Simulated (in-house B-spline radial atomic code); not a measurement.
Settings and results of a run for the rutherfordium ion Rf⁵⁺. Computed with a radial B-spline atomic code at the basis-set limit: scalar-relativistic (X2C) TPSSh, spin-polarised, spherical fractional occupations, exact exchange averaged over the configuration, Fermi nucleus of rms radius 5.95324 fm.

Command:
```bash
python run_scf.py task.json out
```
Settings (nuclear radius in fm, mass in u):
```
Z                104
configuration    [Rn] 5f13
hamiltonian      x2c
method           tpssh
spin_polarised   True
nucleus          fermi
rms_radius       5.95324
atomic_mass      267.12179
speed_of_light   137.035999084
exact_exchange   averaged over the configuration
```

Output (hartree, bohr):
```
 radial grid: 70 intervals, B-splines of order 8, outer radius 33.6842 bohr

 iter        energy (Eh)    residual
    1      -38521.521124    1.76e-01
    2      -38521.530059    2.33e-03
    3      -38521.530077    9.24e-04
    4      -38521.530079    3.94e-04
    5      -38521.530079    5.28e-05
    6      -38521.530079    1.42e-05
    7      -38521.530079    4.11e-06
    8      -38521.530079    2.13e-06
    9      -38521.530079    9.54e-07

 total energy                    -38521.53008
 kinetic                           51171.6299
 electron-nucleus                -103014.0663
 Hartree                           13934.0466
 exact exchange                      -60.2994
 exchange-correlation               -552.8410

 orbital      occ     eigenvalue          <r>       <r^2>       <1/r>       r_max
 1s up      1.000     -5769.9889    0.0102185 0.000155441     188.861    0.005216
 1s down    1.000     -5769.9889    0.0102185 0.000155441     188.861    0.005216
 2s up      1.000     -1135.4207     0.045932  0.00258019      46.296     0.03919
 2s down    1.000     -1135.4205     0.045932  0.00258019      46.296     0.03919
 2p up      3.000      -906.7663    0.0446818  0.00247339     29.4348     0.03409
 2p down    3.000      -906.7661    0.0446818  0.00247339     29.4348     0.03409
 3s up      1.000      -299.6463     0.121291   0.0170218     15.8623      0.1131
 3s down    1.000      -299.6395      0.12129   0.0170214     15.8626      0.1131
 3p up      3.000      -237.5442     0.127836   0.0191056     11.4942      0.1181
 3p down    3.000      -237.5363     0.127834   0.0191051     11.4944      0.1181
 3d up      5.000      -188.8509     0.118605    0.016441     10.0978     0.09787
 3d down    5.000      -188.8440     0.118603   0.0164403      10.098     0.09786
 4s up      1.000       -83.5131     0.261228   0.0772359     6.59425      0.2509
 4s down    1.000       -83.5089     0.261235   0.0772392     6.59382      0.2509
 4p up      3.000       -63.1841     0.285276    0.092602      5.1208      0.2725
 4p down    3.000       -63.1808     0.285277    0.092601     5.12062      0.2725
 4d up      5.000       -44.8326     0.296803    0.101333     4.48987      0.2768
 4d down    5.000       -44.8286     0.296795    0.101324     4.48983      0.2768
 5s up      1.000       -21.4993     0.526979    0.310691     2.93885      0.5071
 5s down    1.000       -21.4786     0.526796    0.310481     2.94045       0.507
 5p up      3.000       -14.8683     0.596716    0.399813     2.34712      0.5673
 5p down    3.000       -14.8414     0.596486    0.399524     2.34841      0.5671
 4f up      7.000       -27.5178     0.285303   0.0942342     4.12039      0.2353
 4f down    7.000       -27.5099     0.285323   0.0942465     4.12007      0.2353
 5d up      5.000        -8.4971     0.687811    0.536852     1.94901      0.6326
 5d down    5.000        -8.4640      0.68764    0.536655     1.94986      0.6323
 6s up      1.000        -4.9656      1.12739     1.41642     1.23336       1.044
 6s down    1.000        -4.9431       1.1291     1.42074     1.23073       1.045
 6p up      3.000        -3.2901      1.37512     2.11158    0.949545       1.249
 6p down    3.000        -3.2751      1.37811      2.1207    0.946786       1.251
 5f up      7.000        -2.8139     0.905099    0.968269     1.44575       0.737
 5f down    6.000        -2.7859     0.907069    0.973376     1.44384       0.737
```

Cost of the run: 0.8 s on 1 thread of Intel(R) Xeon(R) 6975P-C, with other jobs on the host.

One-electron X2C: radii and densities carry no picture-change correction, so inner-shell <1/r> comes out high (for 1s by about 2 % at Z = 33, 5 % at 54, 10 % at 75, 30 % at 118) and <r> low.
